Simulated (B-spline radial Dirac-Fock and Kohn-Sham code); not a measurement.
**What relativity does to the binding energies of Md⁺**

System: the Md⁺ ion, [Rn] 5f13 7s1.

Both columns are ΔSCF binding energies of the configuration average from an atomic code on a B-spline grid: non-relativistic Hartree-Fock with a point nucleus, and Dirac-Fock with a finite nucleus and the Coulomb interaction alone, averaged over the two j levels with weights 2j+1.

```
shell  Hartree-Fock (eV)  Dirac-Fock (eV)  shift (eV)  shift (%)
   1s           122609.7         146561.0   +23951.29     +19.53
   2s            21819.9          28559.3    +6739.41     +30.89
   2p            21150.2          23498.8    +2348.52     +11.10
   3s             5726.7           7490.6    +1763.92     +30.80
   3p             5393.4           6077.7     +684.37     +12.69
   3d             4776.9           4749.0      -27.88      -0.58
   4s             1548.0           2049.7     +501.78     +32.42
   4p             1387.7           1577.5     +189.82     +13.68
   4d             1089.5           1080.5       -9.04      -0.83
   5s              356.4            488.7     +132.35     +37.14
   5p              289.1            333.9      +44.85     +15.51
   5d              169.0            162.9       -6.10      -3.61
   5f              26.05            15.61      -10.45     -40.10
   6p              34.07            38.98       +4.91     +14.43
   7s               9.75            11.71       +1.96     +20.12
```

Relativity binds 1s, 2s, 2p, 3s, 3p, 4s, 4p, 5s, 5p, 6p, 7s more strongly, among those listed most of all 5s in relative terms, and 3d, 4d, 5d, 5f more weakly, because the contracted s and p shells screen the nucleus better.

Values without a named source are computed, but for edge energies of neutral atoms, which are taken from tables.
